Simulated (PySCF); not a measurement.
Constitutional and geometric isomers with formula CH5NSi2. Gas-phase values, no solvent. One relaxed conformer stands for each flexible species; it need not be the lowest. Strings in code marks are SMILES.

Quantity: electronic energy of isomers of CH5NSi2 relative to `C1=N[SiH2][SiH2]1`, in kJ/mol.

Case: `[SiH2]=CN=[SiH2]` (Si–C–N–Si torsion 180°). Geometry of `[SiH2]=CN=[SiH2]` (neutral, multiplicity 1, Å):

```xyz
9

Si     2.0328     0.6475    -0.0015
C      0.5544    -0.1322     0.4899
N     -0.6221     0.0582    -0.1482
Si    -2.1445    -0.4361    -0.0402
H      3.2834     0.3956     0.7358
H      2.1004     1.5657    -1.1497
H      0.6070    -0.8018     1.3557
H     -2.7057    -1.3786     0.9585
H     -3.1058     0.0818    -1.0205
```

**Question.** Estimate the electronic energy of isomers of CH5NSi2 relative to `C1=N[SiH2][SiH2]1` that B3LYP-D3(BJ)/def2-TZVP (PySCF) returns for this input.

**Answer.** 141.8 kJ/mol.
